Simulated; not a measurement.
Values are calculated unless marked as measured or tabulated.
Neutral roentgenium, configuration [Rn] 5f14 6d10 7s1 (a chosen configuration; the ground configuration is not known). Level of theory: scalar-relativistic Kohn-Sham, BP86, spin-polarised, spherical densities, point nucleus; open shells are filled with parallel spins first (spin-orbit coupling, left out, can overturn this in heavy ions) (a radial shooting solver on a logarithmic mesh with Libxc functionals).

X-ray form factor f0, the Fourier transform of the density (f0(0) = 111):

sin(theta)/lambda (1/angstrom)  f0 (electrons)
0.05                                   109.606
0.1                                    105.884
0.15                                   100.833
0.2                                     95.349
0.25                                    89.956
0.3                                     84.881
0.4                                     75.874
0.5                                     68.270
0.6                                     61.829
0.8                                     51.631
1                                       44.110
1.25                                    37.306
1.5                                     32.254
2                                       24.471

Timing: the run behind this took 0.58 s of wall time on one thread of Arm Neoverse N1. The host was shared with other jobs, which can slow a run.
